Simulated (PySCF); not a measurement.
Method: PySCF with B3LYP-D3(BJ)/def2-TZVP // PBE-D3(BJ)/def2-SVP. All species are isolated molecules in the gas phase. One relaxed conformer stands for a flexible species; it need not be the lowest. B3LYP has the VWN-RPA correlation part, as in Gaussian. 

Reference species: [Zn(NH2)2] (neutral, multiplicity 1).

```json
{
 "HOMO–LUMO gap": "5.87 eV",
 "charge on the central atom (meta-Löwdin)": "1.12 e",
 "coordination_number": "2"
}
```

Changed species: [Zn(N(CH3)2)2] (2 of 2 NH2 replaced by N(CH3)2; the reference has 0 of 2 NH2 replaced by N(CH3)2).

Task: Predict the effect on the HOMO–LUMO gap, charge on the central atom (meta-Löwdin) and coordination number.

Result: the HOMO–LUMO gap falls by 0.88 eV, to 4.99 eV; the charge on the central atom (meta-Löwdin) is nearly the same; the coordination number hardly moves.
